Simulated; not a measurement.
Minus the highest occupied eigenvalue (eV) across the periodic table, ions of charge +2 in their NIST ground configurations, period by period with the f blocks last; some elements are not shown. All-electron calculation, Dirac Kohn-Sham, PBE, spin-unpolarised, spherical densities, finite nucleus; open shells fill j = l - 1/2 first; Fermi nuclear charge, rms radius of each element as measured or else 0.836 A^(1/3) + 0.57 fm. Program: a radial shooting solver on a logarithmic mesh with Libxc functionals.

Be 132.28  B 31.475  C 40.378  N 37.526  O 43.263  F 48.959  Ne 54.763
Mg 66.603  Al 23.747  Si 28.535  P 24.317  S 28.032  Cl 31.608  Ar 35.329
K 39.099  Ca 42.926  Sc 17.928  Ti 19.698  V 21.336  Cr 22.876  Mn 24.234  Fe 25.622  Co 26.957  Ni 28.246  Cu 29.495  Zn 30.709  Ga 26.067  Ge 29.246  As 22.891  Se 25.708  Br 27.931  Kr 30.656
Rb 33.385  Sr 36.129  Zr 17.354  Nb 19.157  Mo 20.888  Tc 22.298  Ru 23.918  Rh 25.508  Pd 27.073  Ag 28.621  Cd 30.153  In 23.667  Sn 26.085  Sb 20.586  Te 22.837  I 23.924  Xe 26.042
Cs 28.146  Ba 30.244  Lu 17.574  Hf 16.901  Ta 18.507  W 20.078  Re 20.774  Os 22.262  Ir 23.726  Pt 25.171  Au 26.602  Hg 28.022  Tl 25.354  Pb 27.419  Bi 20.896  Po 22.901  At 21.641  Rn 23.486
Fr 25.301  Ra 27.097  Lr 18.211  Rf 20.274  Db 19.255  Sg 20.749  Bh 22.211  Hs 21.673
La 14.804  Ce 13.041  Pr 13.931  Nd 14.666  Pm 15.282  Sm 15.801  Eu 15.683  Gd 15.323  Tb 16.324  Dy 16.557  Ho 16.741  Er 16.878  Tm 16.975  Yb 17.033
Ac 14.631  Th 13.725  Pa 14.247  U 13.444  Np 14.398  Pu 15.289  Am 15.084  Cm 15.848  Bk 16.571  Cf 17.257  Es 17.908  Fm 18.527  Md 19.116  No 19.677

Timing: 103 timed runs behind this took 0.03 to 3.4 s of wall time each (median 0.15 s), on one thread (processor not recorded).
